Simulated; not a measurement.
The hassium anion Hs- inside a hard spherical wall (all orbitals vanish at R), configuration held at [Rn] 5f14 6d7 7s2 and not refilled when levels cross. All-electron calculation, scalar-relativistic Kohn-Sham, r2SCAN, spin-unpolarised, spherical densities, finite nucleus; meta-GGA in the generalised Kohn-Sham scheme; Fermi nuclear charge, rms radius 5.97 fm (estimated from 0.836 A^(1/3) + 0.57 fm). Program: a radial shooting solver on a logarithmic mesh with Libxc functionals. Eigenvalues in eV, with the zero of energy where the potential of the charges vanishes at infinity; a dash marks a level that is unbound or too diffuse for the functional's potential to be trusted. A positive occupied level is held by the wall or, in an anion where self-interaction has pushed it up, behind a barrier. The pressure on the wall is -dE/dV.

R (bohr)  E (hartree)  kinetic (hartree)    e(6p)    e(5f)   e(7s)   e(6d)  e(7p, empty)  e(7d, empty)  pressure (GPa)
15        -42530.5685          54628.330  -40.652  -35.966  -1.407   1.887         3.226         4.189         0.00103
12        -42530.5678          54628.331  -40.554  -35.866  -1.335   1.974         3.778         5.662         0.00728
8         -42530.5563          54628.393  -39.885  -35.184  -0.850   2.557         5.344        10.589           0.380
7         -42530.5385          54628.496  -39.263  -34.544  -0.378   3.097         6.394        13.438            1.36
4         -42529.7133          54632.237  -29.536  -24.022   9.655  12.144        23.702        46.272             165
3.5       -42528.8625          54635.724  -24.375  -18.127  17.196  17.728        35.813        65.175             469
3         -42526.8908          54643.710  -16.110   -8.493  32.249  27.707        58.873        98.038            1560
2.5       -42521.6276          54664.849   -0.750    8.942  66.264  47.962        107.28        161.25            6420
2         -42504.5861          54730.782   35.457   45.148  155.49  97.304        223.13        301.32           35500
1.5       -42432.4777          54988.727   156.47   137.83  438.48  256.60        561.13        681.78          304000

Time and hardware: 10 timed runs behind this took 0.21 to 0.28 s of wall time each (median 0.22 s), on one thread (processor not recorded).
